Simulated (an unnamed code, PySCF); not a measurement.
Ga(Cl)3(OH2) (Cl3GaH2O), SMILES O.[Cl][Ga]([Cl])[Cl] (of its parts, which are bonded in the computed structure), neutral, multiplicity 1. Atoms are numbered in the order given.

```xyz
7

Ga     0.0121     0.0157     0.1248
Cl     1.3068     1.4321    -0.8959
Cl     0.7225    -0.9098     1.9304
Cl    -1.4339    -1.0556    -1.0938
O     -1.3543     1.4712     0.7506
H     -2.2020     1.2765     0.3135
H     -1.0455     2.3254     0.4005
```

Geometry optimised at B3LYP-D3(BJ)/def2-SVP. The structure was generated by enumeration; whether it is a known compound was not checked.

Two levels are set side by side: PBE-D3(BJ)/def2-SVP (unnamed code) and B3LYP-D3(BJ)/def2-SVP (unnamed code). Each level has its own optimised geometry; the coordinates shown are those of the second. Frequencies come from the Hessian of PySCF at each geometry. Differences are taken from unrounded values.

| quantity | B3LYP-D3(BJ) |
|---|---|
| mean bond length (Å) | 1.756 |
| bond Ga1–Cl2 (Å) | 2.173 |
| bond Ga1–Cl3 (Å) | 2.150 |
| bond Ga1–Cl4 (Å) | 2.173 |
| bond Ga1–O5 (Å) | 2.092 |
| bond O5–H6 (Å) | 0.973 |
| bond O5–H7 (Å) | 0.973 |
| highest harmonic wavenumber (cm⁻¹) | 3807 |
| mean harmonic wavenumber (cm⁻¹) | 850 |
| zero-point energy (kcal/mol) | 18.22 |

Question: What does PBE-D3(BJ) give, and how far is it from B3LYP-D3(BJ)? (An estimate is asked for; the answer gives what the named calculation found.)

Answer: 
| quantity | PBE-D3(BJ) | PBE-D3(BJ) minus B3LYP-D3(BJ) |
|---|---|---|
| mean bond length (Å) | 1.764 | 0.008 |
| bond Ga1–Cl2 (Å) | 2.180 | 0.006 |
| bond Ga1–Cl3 (Å) | 2.151 | 0.001 |
| bond Ga1–Cl4 (Å) | 2.180 | 0.006 |
| bond Ga1–O5 (Å) | 2.106 | 0.014 |
| bond O5–H6 (Å) | 0.983 | 0.010 |
| bond O5–H7 (Å) | 0.983 | 0.010 |
| highest harmonic wavenumber (cm⁻¹) | 3674 | -133 |
| mean harmonic wavenumber (cm⁻¹) | 829 | -21 |
| zero-point energy (kcal/mol) | 17.78 | -0.45 |

GGA bonds tend to be longer and softer than those of functionals with exact exchange. Differences between two approximate levels are no errors against the true value.
